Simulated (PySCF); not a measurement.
From a raw peak list to a structure

Formula C₄H₅F₃. The spectrum was simulated from the full spin Hamiltonian at 400 MHz with 1.0 Hz Lorentzian lines, from shifts rounded to 0.01 ppm and J to 0.1 Hz, couplings under 1 Hz left out.

Maxima in Hz from TMS (height), grouped by integral:
1H: 477.0 (2), 471.0 (11), 467.2 (6), 464.9 (22), 461.4 (22), 458.9 (24), 455.5 (44), 452.7 (17), 451.7 (18), 449.4 (46), 445.7 (27), 443.3 (24), 439.8 (27), 437.6 (6), 433.8 (14), 427.8 (3)
4H: 315.1 (2), 306.8 (18), 306.1 (21), 302.1 (42), 300.7 (62), 299.7 (78), 298.4 (85), 297.1 (67), 295.8 (56), 294.7 (67), 293.9 (98), 292.9 (100), 291.4 (61), 288.2 (33), 286.9 (29), 283.1 (10), 282.3 (9), 276.8 (16), 273.5 (8), 272.6 (9), 271.1 (15), 267.1 (21), 266.2 (29), 265.2 (25), 261.4 (63), 260.6 (69), 259.5 (58), 258.4 (48), 257.7 (49), 256.8 (47), 252.2 (63), 251.5 (66), 250.6 (63), 249.8 (56), 248.9 (47), 244.5 (12), 243.6 (15), 242.7 (11), 239.4 (2)

¹³C{¹H} NMR (computed): δ 131.7 (C, q, J = 336.4 Hz), 15.0 (CH, q, J = 39.6 Hz), 3.4 (CH2, q, J = 2.3 Hz).

PySCF 2.14 calculation with couplings computed with B3LYP/pcJ-1 (spin–dipole term only in couplings to heteroatoms), NMR shieldings at PBE0/pcSseg-1/GIAO and PBE0-D3(BJ)/def2-SVP geometry; a single conformation, equivalent nuclei averaged, no solvent model, no relativistic terms.

Scale: ¹H (31.27 ppm), ¹³C (184.41 ppm) against TMS (reference shieldings calculated alike).

Q: Analyse the multiplets.

A: ¹H NMR (400 MHz, computed): δ 1.13 (m, 1H), 0.74 (m, 2H), 0.64 (m, 2H). These are first-order names from the parameters used; overlap and second-order distortion can hide them in the list.

Q: What is the compound?

A: `FC(F)(F)C1CC1`.

Atoms are numbered as in `[F:1][C:2]([F:3])([F:4])[CH:5]1[CH2:6][CH2:7]1` (H(Xn): hydrogen on atom n). Ha(C6), Ha(C7) are cis to C2 on the ring; Hb(C6), Hb(C7) are trans to C2 on the ring.

1. δ 1.13: H(C5), hydrogen on a three-membered-ring carbon, coupled to Hb(C6)/Hb(C7) (9.7 Hz), F1/F3/F4 (6.1 Hz), Ha(C6)/Ha(C7) (5.8 Hz).
2. δ 0.74: Ha(C6)/Ha(C7), hydrogen on a three-membered-ring carbon, coupled to Hb(C6)/Hb(C7) (7.3 Hz), H(C5) and Hb(C6)/Hb(C7) (5.8 Hz).
3. δ 0.64: Hb(C6)/Hb(C7), hydrogen on a three-membered-ring carbon, coupled to H(C5) (9.7 Hz), Ha(C6)/Ha(C7) (7.3 Hz), Ha(C6)/Ha(C7) (5.7 Hz), F1/F3/F4 (1.0 Hz).

The shifts were computed for this structure.

Common functionals overestimate the size of one-bond C–F couplings by tens of Hz; these are unscaled. Multiplet labels drop couplings under 1 Hz and merge nearly equal ones. Couplings among chemically equivalent protons are left out too, so labels in AA′BB′ or AA′XX′ sets are apparent multiplicities. Unscaled 3J(H,H) at this level run about 10 % above measured values. Shifts are as computed. Against solution values, carbons near 30 ppm lie about +2 ppm off and those near 130 ppm about +5 ppm. Of 1211 compounds with measured shifts, 218 miss one by over three times the rms of a fit or turn the order of signals round; such compounds aren't used in these exercises.

Wall time of the runs with 12 atoms in the input: PBE0/pcSseg-1 NMR shielding, 14 s; B3LYP/pcJ-1 indirect spin-spin coupling, 41 s. They ran on one thread (processor not recorded). Each time covers all that its run computed.
